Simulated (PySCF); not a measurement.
A PySCF script (with the pyscf-properties extension) for the NMR shieldings of `CC(C)[N](C)[GeH2][NH2]`, C4H14GeN2, on a GFN2-xTB geometry:

```python
import basis_set_exchange as bse
import numpy as np
from pyscf import gto, dft
from pyscf.prop import nmr

atoms = """
C    -1.862814    0.995596    0.835286
C    -0.989872   -0.220472    0.516517
C    -1.736031   -1.192755   -0.400929
N     0.311786    0.174322    0.009967
C     0.308849    0.876936   -1.256160
Ge    1.783956   -0.834020    0.444702
N     3.296019    0.150145    0.421925
H    -2.708668    0.689632    1.445762
H    -2.247947    1.453897   -0.072352
H    -1.284170    1.733209    1.385856
H    -0.784739   -0.739631    1.462335
H    -1.093372   -2.037325   -0.646251
H    -2.627003   -1.565443    0.098122
H    -2.039543   -0.703164   -1.323354
H     1.332231    1.177268   -1.486551
H    -0.301260    1.779660   -1.192960
H    -0.056895    0.266550   -2.090052
H     2.096958   -2.019786   -0.444783
H     1.537371   -1.268773    1.858305
H     3.793229    0.253451   -0.449740
H     3.262993    1.047645    0.883884
"""
names = dict.fromkeys(["C", "N", "Ge", "H"], "pcSseg-1")
basis = {el: gto.basis.parse(bse.get_basis(n, elements=[el], fmt="nwchem")) for el, n in names.items()}
mol = gto.M(atom=atoms, basis=basis, charge=0, verbose=0)
mf = dft.RKS(mol, xc="PBE0")
mf.grids.level = 2
mf.grids.alignment = dft.numint.BLKSIZE   # the property module wants whole blocks of grid points
mf.conv_tol = 1e-9
mf.kernel()

calc = nmr.RKS(mf)   # GIAO
C = mf.mo_coeff
Co = C[:, mf.mo_occ > 0]
resp = mf.gen_response(singlet=True, hermi=2)
def vind(x):   # induced exchange potential for any number of trial vectors
    d = np.einsum("pi,xij,qj->xpq", C, 2 * x.reshape(-1, C.shape[1], Co.shape[1]), Co, optimize=True)
    return np.einsum("xpq,pi,qj->xij", resp(d - d.transpose(0, 2, 1)), C, Co, optimize=True).ravel()
mo1, _ = nmr.rhf.solve_mo1(calc, with_cphf=vind)
sigma = calc.kernel(mo1)
for i, s in enumerate(sigma):   # ppm
    print("%2d %-2s %9.2f" % (i, mol.atom_pure_symbol(i), np.trace(s) / 3))
```

**Question.** Give the expected output.

**Answer.** 
```
 0 C     162.86
 1 C     134.62
 2 C     164.57
 3 N     211.86
 4 C     159.18
 5 Ge   1354.98
 6 N     255.85
 7 H      30.55
 8 H      30.21
 9 H      30.66
10 H      28.50
11 H      30.90
12 H      30.70
13 H      30.13
14 H      29.13
15 H      29.21
16 H      29.31
17 H      26.66
18 H      27.16
19 H      30.96
20 H      31.72
```

These numbers come from an equivalent density-fitted implementation of the same equations, which agrees with the script to about 0.01 ppm for H and up to a few tenths of a ppm for heavy atoms, so last digits may differ.

Relativistic effects, spin–orbit coupling among them, are left out; they matter for Ge and for the light atoms bonded to it.

Size and cost of the density-fitted run: 213 basis functions, 83 s wall time on 1 thread of an Arm Neoverse N1, shared host; peak memory 0.96 GiB.
